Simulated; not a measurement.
The numbers below are computed, except where a source is named.
Cf I, configuration [Rn] 5f10 7s1 7p1 (not the ground configuration).

Level of theory: scalar-relativistic Kohn-Sham, LDA (Slater exchange, Perdew-Wang correlation), spin-polarised, spherical densities, finite nucleus; open shells are filled with parallel spins first (spin-orbit coupling, left out, can overturn this in heavy ions); Fermi nuclear charge, rms radius 5.84 fm (estimated from 0.836 A^(1/3) + 0.57 fm) (a radial shooting solver on a logarithmic mesh with Libxc functionals).

Energy parts (hartree):
part                       energy
total                 -32897.0579
kinetic                39750.8342
electron-nucleus      -84271.6476
Hartree                12137.9631
exchange-correlation    -514.2077

Orbitals (lengths in bohr, moments of r in powers of bohr):
1s up: occ. 1; eigenvalue (hartree) -4975.483; <r^4> 1.392e-07
1s down: occ. 1; eigenvalue (hartree) -4975.483; <r^4> 1.392e-07
2s up: occ. 1; eigenvalue (hartree) -953.7023; <r^4> 0.00001844
2s down: occ. 1; eigenvalue (hartree) -953.7010; <r^4> 0.00001844
2p up: occ. 3; eigenvalue (hartree) -774.1198; <r^4> 0.00001795
2p down: occ. 3; eigenvalue (hartree) -774.1185; <r^4> 0.00001795
3s up: occ. 1; eigenvalue (hartree) -245.6301; <r^4> 0.0006486
3s down: occ. 1; eigenvalue (hartree) -245.6118; <r^4> 0.0006486
3p up: occ. 3; eigenvalue (hartree) -196.5001; <r^4> 0.0008131
3p down: occ. 3; eigenvalue (hartree) -196.4811; <r^4> 0.0008131
3d up: occ. 5; eigenvalue (hartree) -157.8125; <r^4> 0.0006333
3d down: occ. 5; eigenvalue (hartree) -157.7970; <r^4> 0.0006333
4s up: occ. 1; eigenvalue (hartree) -64.82127; <r^4> 0.01270
4s down: occ. 1; eigenvalue (hartree) -64.80765; <r^4> 0.01269
4p up: occ. 3; eigenvalue (hartree) -48.80712; <r^4> 0.01823
4p down: occ. 3; eigenvalue (hartree) -48.79441; <r^4> 0.01822
4d up: occ. 5; eigenvalue (hartree) -34.09194; <r^4> 0.02246
4d down: occ. 5; eigenvalue (hartree) -34.07794; <r^4> 0.02244
4f up: occ. 7; eigenvalue (hartree) -19.01124; <r^4> 0.02340
4f down: occ. 7; eigenvalue (hartree) -18.99193; <r^4> 0.02335
5s up: occ. 1; eigenvalue (hartree) -14.83855; <r^4> 0.2106
5s down: occ. 1; eigenvalue (hartree) -14.78088; <r^4> 0.2096
5p up: occ. 3; eigenvalue (hartree) -9.72455; <r^4> 0.3554
5p down: occ. 3; eigenvalue (hartree) -9.65342; <r^4> 0.3537
5d up: occ. 5; eigenvalue (hartree) -4.74200; <r^4> 0.6958
5d down: occ. 5; eigenvalue (hartree) -4.66041; <r^4> 0.6943
5f up: occ. 7; eigenvalue (hartree) -0.24934; <r^4> 7.862
5f down: occ. 3; eigenvalue (hartree) -0.17081; <r^4> 9.277
6s up: occ. 1; eigenvalue (hartree) -2.16377; <r^4> 5.166
6s down: occ. 1; eigenvalue (hartree) -2.08989; <r^4> 5.279
6p up: occ. 3; eigenvalue (hartree) -0.98030; <r^4> 14.62
6p down: occ. 3; eigenvalue (hartree) -0.92365; <r^4> 15.06
7s up: occ. 1; eigenvalue (hartree) -0.20619; <r^4> 391.0
7s down: occ. 0; eigenvalue (hartree) -0.16451; <r^4> 451.1
7p up: occ. 1; eigenvalue (hartree) -0.07179; <r^4> 2070
7p down: occ. 0; eigenvalue (hartree) -0.04203; <r^4> 3869

The highest occupied level is 7p up at -1.954 eV. The configuration is held as typed, so some empty levels lie below it. Summed over all electrons, <r^2> = 106.8 bohr^2, which gives a Langevin (diamagnetic) susceptibility term of -84.6 x 10^-6 cm^3/mol. The electron density at the nucleus is 1.144e+07 e/bohr^3 (large components only). The density falls to 0.001 e/bohr^3 at r = 5.23 bohr. Spin moment in Bohr magnetons: 6.

Cost: the run behind this needed 0.34 s of wall time on one thread (processor not recorded).
